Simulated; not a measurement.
# Strength of the O–Ga bond: C2H9GaO → C2H6O + GaH3

Species: C2H9GaO `C[O+](C)[GaH3-]`, singlet; C2H6O (dimethyl ether) `COC`, singlet; GaH3 `[GaH3]`, singlet. 

Shapes, held fixed at every level: PBE0-D4/def2-TZVP. Programs: an electronic-structure code. The zero-point and thermal change to 298 K, harmonic and unscaled (PBE0-D4/def2-TZVP), is -8.2 kJ/mol.

```
                level                   kind  ΔH(298 K) (kJ/mol)  less CCSD(T)/def2-TZVPP core time (sum over the molecules)
     SPW92/def2-TZVPP                    LDA               +89.8                    +15.3                              8.6 s
    PBE-D4/def2-TZVPP                    GGA               +64.4                    -10.1                               17 s
 r2SCAN-D4/def2-TZVPP               meta-GGA               +72.5                     -2.0                               33 s
  BHLYP-D4/def2-TZVPP          global hybrid               +70.9                     -3.6                               21 s
r2SCAN0-D4/def2-TZVPP          global hybrid               +72.8                     -1.7                               34 s
       MP2/def2-TZVPP    perturbation theory               +75.9                     +1.4                                  –
     CCSD(T)/def2-SVP  coupled cluster or CI               +78.7                     +4.2                               45 s
   CCSD(T)/def2-TZVPP  coupled cluster or CI               +74.5                      0.0                             19 min
```

The highest level, CCSD(T)/def2-TZVPP, gives ΔH(298 K) = +74.5 kJ/mol; the levels span +64.4 to +89.8. Both fragments are taken as closed shells, so no electrons are unpaired. The column of differences is taken from that level and isn't an error. No measured value is set beside it here. Relativity is left out for Ga. Outer-core shells of Ga are correlated in most correlated rows, in sets that cover them unevenly. Core time is wall time times threads, on shared x86 and Arm servers, and rough.

Cost: 24 timed runs behind this (inputs of 4 to 13 atoms) needed 0.4 s to 4.4 min of wall time each (median 1.9 s), on 2 to 4 threads of Arm Neoverse V1 or Arm Neoverse V2 (where recorded). Among them: CCSD(T)/def2-SVP single point (3 runs), 0.65 to 10 s each; BHLYP-D4/def2-TZVPP single point (3 runs), 0.9 to 3.6 s each; r2SCAN-D4/def2-TZVPP single point (3 runs), 1.3 to 5.5 s each; PBE0-D4/def2-TZVP vibrational analysis (3 runs), 14 s to 3.1 min each. This isn't a like-for-like benchmark. Some hosts were shared, and the program was a development build.
